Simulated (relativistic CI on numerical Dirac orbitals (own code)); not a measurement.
**Inner-shell lines of Se5+**

Calculated at this level of theory: Dirac-Coulomb-Breit CI, orbitals from a KLI potential per configuration, model QED (radiative potential, 1s self-energy scaled to tabulated hydrogen-like ionisation energies), unscaled Slater integrals (own radial code, finite nucleus).

CI space (outside the closed core [Ar]): 3d10.4s, 3d9.4s.4p, 3d9.4s.4f, 3d9.4s.5p, 3d9.4p2, 3d10.4p, 3d9.4p.4f. Levels of other configurations are missing.

The table holds the strongest lines. The upper levels have an inner-shell vacancy. Auger decay, open to those above the ionisation limit, is not computed, and radiative decays to configurations outside the model are missing too. Absolute energies can be off by a few tenths of a per cent, and with unscaled integrals term splittings come out 10 to 25 % too wide, so close lines can change order. LS names give the leading component, which can be well under half, for lower levels too. Brackets number the levels in order of energy.

```csv
λ (Å),Upper,Lower,A (s⁻¹),gA (s⁻¹)
194.613,3d9.4s.4p 2P°_3/2 [16],3d10.4s 2S_1/2 [1],1.91e+10,7.63e+10
187.188,3d9.4p2 2D_3/2 [37],3d10.4p 2P°_1/2 [2],1.68e+10,6.72e+10
183.907,3d9.4p2 2D_5/2 [49],3d10.4p 2P°_3/2 [3],2.60e+10,1.56e+11
182.992,3d9.4p2 2D_3/2 [51],3d10.4p 2P°_3/2 [3],2.34e+10,9.35e+10
179.51,3d9.4s.4p 2P°_3/2 [21],3d10.4s 2S_1/2 [1],1.62e+10,6.49e+10
119.807,3d9.4s.4f 2P°_1/2 [98],3d10.4s 2S_1/2 [1],3.17e+10,6.34e+10
119.346,3d9.4s.4f 2D°_3/2 [106],3d10.4s 2S_1/2 [1],3.27e+10,1.31e+11
119.133,3d9.4s.4f 2P°_3/2 [108],3d10.4s 2S_1/2 [1],6.17e+10,2.47e+11
118.945,3d9.4s.4f 2P°_1/2 [112],3d10.4s 2S_1/2 [1],1.14e+11,2.28e+11
118.683,3d9.4s.4f 2D°_3/2 [113],3d10.4s 2S_1/2 [1],3.83e+10,1.53e+11
118.255,3d9.4p.4f 2P_3/2 [189],3d10.4p 2P°_3/2 [3],4.88e+10,1.95e+11
118.253,3d9.4p.4f 2D_5/2 [190],3d10.4p 2P°_3/2 [3],1.85e+10,1.11e+11
118.131,3d9.4p.4f 2D_3/2 [168],3d10.4p 2P°_1/2 [2],4.02e+10,1.61e+11
117.98,3d9.4p.4f 2F_5/2 [195],3d10.4p 2P°_3/2 [3],4.10e+10,2.46e+11
117.912,3d9.4p.4f 2D_3/2 [174],3d10.4p 2P°_1/2 [2],8.27e+10,3.31e+11
117.905,3d9.4p.4f 2D_5/2 [199],3d10.4p 2P°_3/2 [3],3.53e+10,2.12e+11
117.779,3d9.4p.4f 2P_1/2 [178],3d10.4p 2P°_1/2 [2],1.14e+11,2.27e+11
117.692,3d9.4p.4f 2P_3/2 [202],3d10.4p 2P°_3/2 [3],8.60e+10,3.44e+11
117.271,3d9.4p.4f 2S_1/2 [212],3d10.4p 2P°_3/2 [3],1.20e+11,2.41e+11
116.639,3d9.4p.4f 2D_5/2 [222],3d10.4p 2P°_3/2 [3],1.91e+10,1.15e+11
```

Run time: the calculation behind this took 0.36 s of wall time on one thread (processor not recorded).
